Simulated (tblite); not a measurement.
Record of a relaxation.

C3H10B2NP.
Numbering: `[CH2:1]=[CH:2][BH:3][PH:4][BH:5][NH:6][CH3:7]` (hydrogens: H8, H9 on C1; H10 on C2; H11 on B3; H12 on P4; H13 on B5; H14 on N6; H15, H16, H17 on C7)

Computed with GFN2-xTB (tblite), gas phase: L-BFGS steps from a force-field or distance-geometry start until the largest atomic force falls under 0.01 eV/Å. 9 of its 130 geometries are shown.

Step 0: E = -526.3274 eV, largest atomic force 1.956 eV/Å
```
atom  x, y, z in Å  |  force x, y, z in eV/Å
C1     -3.961   -0.056   -0.164   -1.015   0.155  -0.170
C2     -2.713    0.219    0.168    1.546  -0.872  -0.595
B3     -1.640   -0.889   -0.207    0.365  -0.355   1.289
P4     -0.029   -0.904    0.860   -0.078  -0.122  -1.158
B5      1.033    0.629    0.419   -0.014   0.122   0.531
N6      2.458    0.836    0.725   -1.492   0.157   1.255
C7      3.422    0.339   -0.195    0.628  -0.594  -0.331
H8     -4.202   -0.992   -0.678   -0.010   0.562   0.229
H9     -4.790    0.617    0.047    0.090  -0.259   0.009
H10    -2.414    1.122    0.695   -0.288  -0.085  -0.114
H11    -2.037   -1.883   -0.764    0.501   0.668   0.219
H12     0.708   -2.150    0.653   -0.518   1.140   0.054
H13     0.425    1.567   -0.026    0.147  -0.455   0.194
H14     2.753    0.903    1.713   -0.260  -0.219  -1.011
H15     2.881   -0.325   -0.913    0.805   0.299   0.323
H16     4.230   -0.211    0.348   -0.489   0.194  -0.673
H17     3.869    1.188   -0.743    0.082  -0.335  -0.053
```

Step 16: E = -526.8899 eV, largest atomic force 0.386 eV/Å
```
atom  x, y, z in Å  |  force x, y, z in eV/Å
C1     -3.980   -0.025   -0.194   -0.029  -0.058  -0.082
C2     -2.687    0.103    0.096    0.038  -0.034   0.075
B3     -1.608   -0.990   -0.072    0.137  -0.185   0.063
P4     -0.055   -0.779    0.893   -0.228  -0.310  -0.034
B5      0.927    0.714    0.469    0.228   0.212   0.037
N6      2.355    0.710    0.688    0.126   0.030   0.069
C7      3.414    0.328   -0.223    0.076   0.013  -0.114
H8     -4.358   -0.906   -0.675   -0.062  -0.207  -0.095
H9     -4.718    0.722    0.040   -0.035   0.140   0.009
H10    -2.405    1.021    0.595    0.119   0.177   0.062
H11    -1.795   -2.001   -0.647   -0.052   0.149   0.053
H12     0.781   -1.857    0.636   -0.063   0.136   0.099
H13     0.362    1.678    0.094    0.058  -0.030  -0.128
H14     2.652    0.641    1.648   -0.121  -0.220   0.027
H15     3.032   -0.335   -1.006   -0.014   0.095   0.000
H16     4.207   -0.216    0.303   -0.134   0.113  -0.041
H17     3.869    1.204   -0.706   -0.045  -0.019   0.000
```

Step 32: E = -527.4244 eV, largest atomic force 0.548 eV/Å
```
atom  x, y, z in Å  |  force x, y, z in eV/Å
C1     -3.943   -0.003   -0.273   -0.130  -0.090  -0.022
C2     -2.675    0.124    0.107    0.030  -0.190  -0.029
B3     -1.596   -0.992    0.089   -0.074  -0.112   0.136
P4     -0.143   -0.631    1.127   -0.104   0.353   0.230
B5      0.977    0.724    0.453    0.041  -0.251   0.264
N6      2.304    0.376    0.726   -0.209  -0.052   0.030
C7      3.370    0.490   -0.226    0.240  -0.054  -0.407
H8     -4.326   -0.948   -0.631    0.020   0.111  -0.130
H9     -4.652    0.811   -0.212   -0.047  -0.072   0.036
H10    -2.396    1.077    0.548    0.096   0.112  -0.132
H11    -1.713   -2.082   -0.346   -0.224   0.234  -0.006
H12     0.764   -1.652    0.939   -0.089  -0.333   0.035
H13     0.683    1.635   -0.230    0.050  -0.172   0.188
H14     2.451   -0.418    1.334   -0.026   0.067   0.098
H15     3.050   -0.077   -1.108    0.397   0.214  -0.311
H16     4.300    0.048    0.124   -0.003   0.106   0.201
H17     3.540    1.530   -0.481    0.032   0.127  -0.180
```

Step 48: E = -527.8633 eV, largest atomic force 0.241 eV/Å
```
atom  x, y, z in Å  |  force x, y, z in eV/Å
C1     -3.946    0.009   -0.347    0.000   0.029   0.016
C2     -2.708    0.250    0.086   -0.004  -0.036   0.084
B3     -1.663   -0.879    0.273    0.022   0.033   0.058
P4     -0.205   -0.618    1.388   -0.148  -0.061  -0.059
B5      1.045    0.387    0.420   -0.038   0.236   0.034
N6      2.378    0.028    0.471   -0.034   0.038  -0.140
C7      3.451    0.635   -0.290    0.065  -0.001  -0.070
H8     -4.231   -0.970   -0.699   -0.021   0.015   0.001
H9     -4.724    0.757   -0.346    0.006   0.014  -0.084
H10    -2.499    1.257    0.439    0.057  -0.028  -0.034
H11    -1.906   -1.951   -0.137    0.001  -0.043   0.047
H12     0.426   -1.845    1.342    0.045  -0.160   0.054
H13     0.709    1.337   -0.180    0.062  -0.001   0.032
H14     2.672   -0.782    0.999   -0.008   0.025  -0.064
H15     3.469    0.241   -1.317    0.096   0.032   0.174
H16     4.412    0.439    0.187   -0.033  -0.004  -0.065
H17     3.313    1.717   -0.351   -0.069  -0.090   0.017
```

Step 64: E = -527.9532 eV, largest atomic force 0.162 eV/Å
```
atom  x, y, z in Å  |  force x, y, z in eV/Å
C1     -3.908    0.041   -0.401   -0.058   0.018  -0.072
C2     -2.683    0.173    0.105   -0.062   0.061  -0.053
B3     -1.730   -0.999    0.429    0.045   0.020  -0.023
P4     -0.198   -0.635    1.376    0.027  -0.053   0.011
B5      1.035    0.451    0.459   -0.036  -0.029   0.103
N6      2.316   -0.028    0.251   -0.023  -0.065   0.117
C7      3.447    0.669   -0.319   -0.005   0.084   0.051
H8     -4.312   -0.931   -0.642   -0.004   0.036  -0.020
H9     -4.553    0.888   -0.595   -0.002  -0.090   0.015
H10    -2.367    1.187    0.333    0.081   0.044   0.008
H11    -2.034   -2.108    0.182   -0.008   0.070   0.121
H12     0.436   -1.863    1.451    0.133  -0.039  -0.083
H13     0.754    1.545    0.149   -0.020  -0.043  -0.036
H14     2.549   -0.965    0.560    0.021   0.096  -0.102
H15     3.704    0.284   -1.308   -0.025  -0.080  -0.039
H16     4.327    0.576    0.322   -0.006  -0.047   0.040
H17     3.210    1.726   -0.413   -0.058   0.018  -0.040
```

Step 81: E = -527.9958 eV, largest atomic force 0.074 eV/Å
```
atom  x, y, z in Å  |  force x, y, z in eV/Å
C1     -3.846    0.060   -0.452   -0.069   0.025   0.012
C2     -2.643    0.202    0.104   -0.016  -0.012  -0.052
B3     -1.765   -0.996    0.536    0.024   0.028   0.034
P4     -0.155   -0.748    1.367   -0.014  -0.008  -0.003
B5      1.028    0.427    0.518    0.013  -0.004   0.018
N6      2.295   -0.033    0.212    0.003   0.000   0.023
C7      3.417    0.705   -0.321   -0.030   0.029  -0.024
H8     -4.260   -0.918   -0.650    0.007   0.038   0.026
H9     -4.474    0.898   -0.721    0.035  -0.020  -0.056
H10    -2.292    1.220    0.252    0.031  -0.014   0.059
H11    -2.195   -2.084    0.463   -0.001  -0.038  -0.014
H12     0.487   -1.973    1.298   -0.003  -0.003  -0.009
H13     0.739    1.542    0.313   -0.015  -0.001  -0.016
H14     2.528   -0.999    0.404    0.055   0.021   0.003
H15     3.759    0.270   -1.263    0.018  -0.045  -0.024
H16     4.253    0.707    0.384   -0.001  -0.015   0.004
H17     3.119    1.734   -0.507   -0.037   0.020   0.018
```

Step 97: E = -528.0058 eV, largest atomic force 0.107 eV/Å
```
atom  x, y, z in Å  |  force x, y, z in eV/Å
C1     -3.820    0.094   -0.468    0.030   0.012  -0.029
C2     -2.636    0.203    0.136    0.015  -0.048   0.002
B3     -1.789   -1.015    0.580    0.003  -0.070  -0.037
P4     -0.151   -0.803    1.361    0.003   0.008   0.030
B5      1.026    0.383    0.526   -0.006   0.017  -0.018
N6      2.317   -0.037    0.261   -0.007   0.079  -0.072
C7      3.390    0.729   -0.333   -0.004   0.032   0.009
H8     -4.264   -0.870   -0.662    0.020  -0.004   0.011
H9     -4.390    0.945   -0.807   -0.018   0.043   0.013
H10    -2.251    1.207    0.293   -0.004   0.001   0.004
H11    -2.235   -2.101    0.497    0.008   0.052   0.025
H12     0.488   -2.027    1.271   -0.028  -0.016   0.007
H13     0.702    1.482    0.274    0.014  -0.050   0.011
H14     2.600   -0.982    0.481    0.015  -0.012   0.026
H15     3.721    0.279   -1.274   -0.004  -0.029   0.022
H16     4.250    0.788    0.343   -0.049  -0.007  -0.027
H17     3.036    1.737   -0.540    0.012  -0.008   0.022
```

Step 113: E = -528.0121 eV, largest atomic force 0.036 eV/Å
```
atom  x, y, z in Å  |  force x, y, z in eV/Å
C1     -3.768    0.139   -0.494    0.013  -0.002   0.013
C2     -2.596    0.184    0.140    0.009   0.003   0.014
B3     -1.794   -1.059    0.599   -0.006  -0.024  -0.014
P4     -0.152   -0.854    1.374   -0.007   0.008   0.019
B5      1.003    0.336    0.512    0.000  -0.022   0.015
N6      2.313   -0.031    0.270   -0.007   0.020  -0.029
C7      3.354    0.759   -0.348   -0.005  -0.003  -0.002
H8     -4.247   -0.800   -0.721    0.005  -0.024  -0.004
H9     -4.299    1.023   -0.817    0.015   0.008  -0.001
H10    -2.179    1.169    0.329    0.000   0.016  -0.002
H11    -2.268   -2.132    0.554   -0.008   0.027  -0.010
H12     0.472   -2.087    1.317    0.016   0.004  -0.007
H13     0.638    1.411    0.226   -0.009   0.018  -0.013
H14     2.641   -0.951    0.530    0.000  -0.017   0.011
H15     3.695    0.291   -1.277    0.010   0.007   0.012
H16     4.213    0.864    0.321   -0.019  -0.006  -0.009
H17     2.966    1.749   -0.578   -0.007  -0.012   0.005
```

Step 129: E = -528.0139 eV, largest atomic force 0.010 eV/Å
```
atom  x, y, z in Å  |  force x, y, z in eV/Å
C1     -3.731    0.152   -0.499    0.003  -0.002  -0.009
C2     -2.570    0.189    0.155   -0.004   0.001  -0.004
B3     -1.789   -1.066    0.615   -0.002   0.006   0.003
P4     -0.149   -0.871    1.397    0.001   0.000   0.006
B5      0.983    0.319    0.507    0.003   0.006   0.005
N6      2.294   -0.039    0.256   -0.004   0.002   0.005
C7      3.328    0.764   -0.354    0.006  -0.006  -0.003
H8     -4.212   -0.785   -0.733    0.002   0.001  -0.001
H9     -4.247    1.040   -0.836    0.004  -0.001   0.007
H10    -2.146    1.171    0.348   -0.005  -0.005   0.005
H11    -2.281   -2.130    0.561    0.000  -0.002  -0.006
H12     0.484   -2.100    1.325   -0.003  -0.002   0.000
H13     0.606    1.387    0.208    0.001   0.002   0.003
H14     2.633   -0.952    0.529    0.001   0.000  -0.005
H15     3.696    0.297   -1.272   -0.001  -0.002   0.001
H16     4.172    0.892    0.329    0.003   0.005  -0.003
H17     2.924    1.744   -0.598   -0.006  -0.003  -0.005
```

Q: Summarise the path.

A: The energy falls by 1.6865 eV from step 0 to step 129; nine tenths of that is first reached at step 46. It rises by more than 0.2 meV at step 24. The largest force goes from 1.956 to 0.010 eV/Å. Among the bonds B3–P4 changes most, from 1.933 to 1.828 Å; the atoms move by 0.933 Å rms after alignment.

Q: Follow the three bonds and two angles with the largest change from start to end.

A: 
| step | E above end (eV) | largest force (eV/Å) | B3–P4 (Å) | B5–N6 (Å) | P4–H12 (Å) | B5–N6–C7 (°) | C1–C2–B3 (°) |
| --- | --- | --- | --- | --- | --- | --- | --- |
| 0 | 1.6865 | 1.956 | 1.933 | 1.472 | 1.462 | 118.2 | 115.7 |
| 6 | 1.2533 | 0.391 | 1.830 | 1.448 | 1.381 | 121.9 | 119.7 |
| 11 | 1.1855 | 0.414 | 1.815 | 1.441 | 1.373 | 125.2 | 121.9 |
| 17 | 1.1088 | 0.314 | 1.843 | 1.441 | 1.390 | 129.9 | 126.6 |
| 22 | 0.9988 | 0.982 | 1.826 | 1.422 | 1.361 | 129.4 | 129.3 |
| 28 | 0.7366 | 0.453 | 1.833 | 1.412 | 1.397 | 125.8 | 128.0 |
| 34 | 0.5185 | 0.801 | 1.826 | 1.389 | 1.389 | 122.4 | 124.9 |
| 39 | 0.2791 | 0.557 | 1.847 | 1.379 | 1.382 | 125.4 | 124.0 |
| 45 | 0.1717 | 0.354 | 1.839 | 1.385 | 1.389 | 125.0 | 121.7 |
| 50 | 0.1359 | 0.224 | 1.857 | 1.383 | 1.383 | 127.2 | 123.2 |
| 56 | 0.1037 | 0.149 | 1.855 | 1.382 | 1.393 | 128.1 | 125.7 |
| 62 | 0.0730 | 0.182 | 1.833 | 1.385 | 1.387 | 128.4 | 124.8 |
| 67 | 0.0474 | 0.175 | 1.837 | 1.380 | 1.386 | 128.4 | 124.8 |
| 73 | 0.0264 | 0.113 | 1.832 | 1.382 | 1.383 | 128.3 | 123.0 |
| 79 | 0.0200 | 0.074 | 1.828 | 1.382 | 1.386 | 128.5 | 123.5 |
| 84 | 0.0147 | 0.068 | 1.828 | 1.382 | 1.386 | 128.8 | 123.0 |
| 90 | 0.0118 | 0.034 | 1.829 | 1.382 | 1.384 | 128.3 | 123.0 |
| 95 | 0.0102 | 0.068 | 1.828 | 1.383 | 1.385 | 128.1 | 123.2 |
| 101 | 0.0052 | 0.049 | 1.828 | 1.383 | 1.384 | 127.5 | 123.7 |
| 107 | 0.0033 | 0.054 | 1.828 | 1.382 | 1.384 | 127.6 | 124.2 |
| 112 | 0.0021 | 0.030 | 1.827 | 1.382 | 1.384 | 127.7 | 124.6 |
| 118 | 0.0008 | 0.025 | 1.828 | 1.382 | 1.384 | 127.9 | 124.5 |
| 123 | 0.0002 | 0.014 | 1.828 | 1.382 | 1.383 | 127.7 | 124.5 |
| 129 | 0.0000 | 0.010 | 1.828 | 1.382 | 1.384 | 127.7 | 124.3 |

What follows is the cost of the whole relaxation. Time: 1.4 s of wall time. Hardware: one thread, Arm Neoverse N1 (aarch64), shared host with 64 logical CPUs at a one-minute load of 56.
